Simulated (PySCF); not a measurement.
**Excitation energy of Rn by level of theory**

Rn [Rn] (1S) → Rn [Xe] 4f14 5d10 6s1 6p6 7s1 (3S), as a difference of total energies. Calculation: PySCF 2.14, in aug-cc-pVTZ-DK3 (9s8p6d3f, 84 functions); the spin-free X2C one-electron Hamiltonian (Gaussian nucleus). Correlated levels: valence: [Xe] 4f14 5d10 frozen. The calculations carry no spin-orbit coupling.

```json
{"method": "UHF", "excitation energy (cm⁻¹)": "199800"}
{"method": "LDA", "excitation energy (cm⁻¹)": "182230"}
{"method": "PBE", "excitation energy (cm⁻¹)": "180960"}
{"method": "PBE0", "excitation energy (cm⁻¹)": "187330"}
{"method": "r2SCAN", "excitation energy (cm⁻¹)": "186480"}
{"method": "PBEsol", "excitation energy (cm⁻¹)": "181620"}
{"method": "BHandHLYP", "excitation energy (cm⁻¹)": "192620"}
{"method": "MP2 (valence)", "excitation energy (cm⁻¹)": "187800"}
{"method": "SCS-MP2 (valence)", "excitation energy (cm⁻¹)": "186390"}
```

The upper state lies above the first ionisation limit, where it may autoionise and the basis confines it. A Rydberg-like electron needs more diffuse functions than a valence basis has.

The promoted electron is Rydberg-like, and one or two diffuse shells describe it only roughly, which tends to raise the upper state.
